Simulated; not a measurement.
`NC[S][AlH2]`. Total charge 0; spin multiplicity 1.

Cartesian coordinates in Å:
```
N -1.2493 1.1762 -0.7179
C -0.9701 -0.1250 -0.1701
S 0.4096 -0.9134 -1.0831
Al 1.9819 -0.8794 0.4093
H -0.5107 1.8323 -0.4987
H -2.1202 1.5409 -0.3517
H -1.8393 -0.7656 -0.3278
H -0.7253 -0.1445 0.8995
H 3.3840 -1.5012 0.0298
H 1.6392 -0.2203 1.8108
```

Question: List the harmonic frequencies (cm⁻¹, unscaled) at PBE0-D4/def2-TZVP. (Estimate.)

Answer: The calculation gave: 46, 170, 206, 240, 370, 478, 524, 574, 674, 759, 796, 937, 1101, 1146, 1295, 1363, 1493, 1646, 1919, 1951, 3007, 3108, 3524, 3616.

Question: Is this a minimum?

Answer: Yes, all 24 modes are real.

Question: Give the ideal-gas thermochemistry at 298.15 K and 1 bar (rigid rotor, harmonic oscillator; point group C1, symmetry number 1).

Answer: Zero-point energy 185.1 kJ/mol; H(298) − E = 205.2 kJ/mol; entropy 339.4 J/(mol·K), of which translation 165.1, rotation 110.2, vibration 64.0; G(298) − E = 104.0 kJ/mol. Modes under 100 cm⁻¹ are hindered rotations or soft bends, so the harmonic entropy is rough.

Question: And at 400, 500, 600, 800 and 1000 K?

Answer: 
```
T (K)  H − E (kJ/mol)  S (J/mol/K)  G − E (kJ/mol)
  400           216.5        371.8            67.8
  500           229.2        400.2            29.1
  600           243.4        426.0           -12.2
  800           274.9        471.2          -102.0
 1000           309.7        510.0          -200.3
```

Wall-clock times of runs on this molecule (10 atoms): PBE0-D4/def2-TZVP relaxation, 71 s; PBE0-D4/def2-TZVP vibrational analysis, 3.1 min. They ran on 2 threads of Intel Xeon 6975P-C. The hosts were shared, so the times are rough. The program was a development build.
